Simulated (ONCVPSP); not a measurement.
## PBEsol ONCV dataset for iron (Fe), scalar-relativistic all-electron reference.

Fe, optimised norm-conserving Vanderbilt (ONCV), made with ONCVPSP 4.0.1 (PBEsol, scalar-relativistic). Core [Ne], reference 3s2 3p6 3d6 4s2. Waves: 3s+4s: rc 1.50 bohr, ncon 4, nbas 7, qcut 10.3 1/bohr, 2 projectors; 3p: rc 1.25 bohr, ncon 3, nbas 7, qcut 9.4 1/bohr, 2 projectors, debl 3.3 Ha; 3d: rc 1.80 bohr, ncon 4, nbas 8, qcut 7 1/bohr, 2 projectors, debl 2.3 Ha. Local part: polynomial inside 1.15 bohr (lpopt 5, dvloc0 0 Ha). Core correction: none.

All-electron outer shells of the reference configuration (PBEsol, scalar-relativistic, ld1.x):

```
shell  level (eV)  outermost node (bohr)  outermost maximum (bohr)
   2p     -697.99                      –                      0.18
   3s      -93.77                   0.33                      0.70
   3p      -59.92                   0.30                      0.72
   3d       -7.53                      –                      0.71
   4s       -5.31                   1.00                      2.41
```

Does the generator finish with these settings?

Yes, a potential is produced and its reference levels are reproduced.

Estimate the cutoffs (Ha) at which the residual kinetic energy of the hardest occupied pseudo-wave falls to 1 and 0.1 mHa per electron.

32 Ha and 69 Ha.

Does the potential have ghost states?

No bound ghost flagged; no localised positive-energy state flagged.

Tests: 3s2 3p6 3d6 4s1; 3s2 3p6 3d6 4s0; 3s2 3p6 3d5 4s0; 3s2 3p5 3d6 4s2. Which has the largest error in its energy relative to the reference configuration, and how large is it?

3s2 3p5 3d6 4s2, with -367 meV (all-electron minus pseudo) on +67.56 eV.

Timing: the ONCVPSP run behind this took 2.7 s (wall time) on one thread (processor not recorded).
